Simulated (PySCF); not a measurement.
Electron correlation in Lr⁷⁸⁺ (lawrencium, charge +78)

[Ar] 3d7, high-spin 4F determinant. Calculation: PySCF 2.14, in an uncontracted even-tempered set (16 s from 27 bohr⁻², ratio 2.5; 13 p from 36 bohr⁻², ratio 2.5; 7 d from 36 bohr⁻², ratio 2.5; 4 f from 140 bohr⁻², ratio 2.7; 3 g from 200 bohr⁻², ratio 2.7); the spin-free X2C one-electron Hamiltonian (Gaussian nucleus). Frozen: [Ne]; 15 electrons correlated; the 23 highest virtual orbitals of each spin left out.

MP2 pair energies summed by pair of shells (mhartree):

```tsv
pair	energy	share (%)
3p-3d	-248.27	39.7
3d-3d	-189.58	30.3
3p-3p	-87.11	13.9
3s-3d	-48.48	7.8
3s-3p	-45.06	7.2
3s-3s	-6.30	1.0
```

Total MP2 correlation energy: -624.80 mhartree.

At this charge the one-electron X2C treatment keeps the bare 1/r₁₂, with no two-electron picture change or Breit term. The effect here is smaller than on the frozen 1s shell; and a scalar Hamiltonian misses the large spin-orbit splitting of the p shells, which matters for ns² → np² pairs.

Spin-orbit coupling is strong in this species, so the high-spin LS determinant is a model state.
